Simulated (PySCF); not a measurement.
Atom-mapped SMILES (the numbers label the heavy atoms): `[CH3:1][C:2]#[C:3][Al:4]([CH3:5])[Cl:6]`. Each H is labelled by its parent atom.

Geometry: PBE0-D3(BJ)/def2-SVP; GIAO shifts from PySCF 2.14.0 with density-fitted response routines, gas phase, non-relativistic, averaged over equivalent atoms.

At mPW1PW91/pcSseg-1 (146 basis functions, 10 s wall time on 1 thread of an Arm Neoverse V2, shared host):
| atoms | δ (ppm) |
| --- | --- |
| C2 | 115.7 |
| C3 | 90.6 |
| C1 | 6.1 |
| C5 | -8.3 |
| Al4 | 126.4 |
| Cl6 | 47.8 |
| H(C1) | 1.94 |
| H(C5) | -0.19 |

δ = σ(ref) − σ, references computed at the same level: ¹³C (σ = 183.54 ppm) and ¹H (σ = 31.32 ppm) vs TMS; AlH4- for ²⁷Al (σ = 487.97 ppm); HCl for ³⁵Cl (σ = 939.31 ppm).

Task: What do these become at PBE0/IGLO-III?

Result: 
| atoms | δ at PBE0/IGLO-III | change |
| --- | --- | --- |
| C2 | 116.4 | +0.7 |
| C3 | 92.6 | +2.0 |
| C1 | 5.1 | -1.0 |
| C5 | -8.8 | -0.5 |
| Al4 | 121.8 | -4.6 |
| Cl6 | 54.8 | +7.0 |
| H(C1) | 1.92 | -0.02 |
| H(C5) | -0.25 | -0.06 |

Scale: TMS for ¹³C (183.78 ppm) and ¹H (31.37 ppm); ²⁷Al (484.90 ppm) against AlH4-; HCl for ³⁵Cl (944.80 ppm) (reference shieldings calculated alike).

The largest change is at Cl6 (chlorine bonded to Al). Cost: 288 basis functions, 33 s wall time on 1 thread of an Arm Neoverse V2, shared host. The order of the carbon signals is the same at both levels.
